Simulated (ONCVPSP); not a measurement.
## PBE ONCV dataset for Cr (Z = 24), fully relativistic all-electron reference.

```json
{"Element": "Cr", "Generator": "ONCVPSP 4.0.1", "Type": "optimised norm-conserving Vanderbilt (ONCV)", "Functional": "PBE", "Relativity": "fully relativistic", "Frozen core": "[Ne]", "Valence charge": "14", "Reference configuration": "3s2 3p6 3d4 (charge +2)", "Partial waves": "3s: rc 1.00 bohr, ncon 4, nbas 7, qcut 7.4 1/bohr, 2 projectors, debl 1.7 Ha; 3p: rc 1.10 bohr, ncon 4, nbas 7, qcut 12.1 1/bohr, 2 projectors, debl 1.5 Ha; 3d: rc 1.30 bohr, ncon 4, nbas 8, qcut 10.7 1/bohr, 2 projectors, debl 2.6 Ha; f scattering state at 0.31 Ha: rc 1.20 bohr, ncon 4, nbas 7, qcut 6.4 1/bohr, 2 projectors, debl 1.7 Ha", "Local potential": "polynomial inside 1.00 bohr (lpopt 5, dvloc0 6 Ha)", "Core correction": "Teter function, fcfact 3.5, rcfact 1.3"}
```

Open shells are filled in proportion to 2j + 1.

In the s channel the program set the typed energies aside and used -3.496, 0.250 Ha. In the p channel the program set the typed energies aside and used -2.429, 0.250 Ha (j = l + 1/2; the other j can differ).

All-electron outer shells of the reference configuration (PBE, scalar-relativistic, ld1.x):

```tsv
shell	level (eV)	outermost node (bohr)	outermost maximum (bohr)
3s	-95.15	0.36	0.78
3p	-66.46	0.33	0.80
3d	-22.86	–	0.82
```

(1) Estimate the cutoffs (Ha) at which the residual kinetic energy of the hardest occupied pseudo-wave falls to 1 and 0.1 mHa per electron.

(2) Does the potential have ghost states?

(3) Which valence shell sets the plane-wave cutoff?

(4) Tests: 3s2 3p6 3d5 4s1; 3s2 3p6 3d5; 3s2 3p6 3d3; 3s2 3p6 3d5 4p1. Which has the largest error in its energy relative to the reference configuration, and how large is it?

Results:

(1) 105 Ha and 128 Ha.

(2) No bound ghost flagged; GHOST(+) flags only above 600 eV.

(3) 3s: 105 Ha for 1 mHa per electron, against 48 Ha for 3d.

(4) 3s2 3p6 3d3, with +21 meV (all-electron minus pseudo) on +30.75 eV.

Cost: the ONCVPSP run behind this needed 6.9 s on one thread (processor not recorded).
